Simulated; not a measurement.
Program: an electronic-structure code. Geometries: PBE0-D4/def2-TZVP. ΔE: electronic, gas phase. CCSD(T)/CBS is the MP2 limit (def2-TZVPP, def2-QZVPP) plus CCSD(T) − MP2 in def2-TZVPP, frozen cores. DFT in def2-TZVPP. One conformer a species, not always the lowest.

Reaction (isomerisation): `COC(=O)C1CCC1` → `C/C=C/C(=O)OCC`

| level | ΔE (kJ/mol) |
| --- | --- |
| r2SCANh-D4 | -39.2 |
| ωB97X-V | -23.9 |
| PBE-QIDH | -22.2 |
| HF/def2-QZVPP | -54.8 |

(1) What does CCSD(T)/CBS give? (Estimate.)

Largest T1 diagnostic among the species: 0.014.

Answers

(1) The calculation gave: -35.9 kJ/mol. The listed levels differ from it by -3.3, 12.0, 13.7, -18.9 kJ/mol.

From BLYP to BHLYP (50 % exact exchange), in def2-TZVPP and without D4, ΔE moves by +17.1 kJ/mol. At CCSD(T), def2-SVP lies +3.0 kJ/mol from the extrapolated value and def2-TZVPP +1.8 kJ/mol.

CCSD(T)/CBS has its own doubt, a few kJ/mol and more with outer-core shells, so smaller differences from it don't rank the levels.

Wall times of runs on species here (18 atoms): CCSD(T)/def2-SVP single point (2 runs), 2.5 to 4.5 s each; PBE0-D4/def2-TZVP relaxation (2 runs), 22 to 34 s each. They ran on one NVIDIA H100 GPU, with 2 threads of AMD EPYC 7R13. The hosts and some GPUs were shared, and the program was a development build.
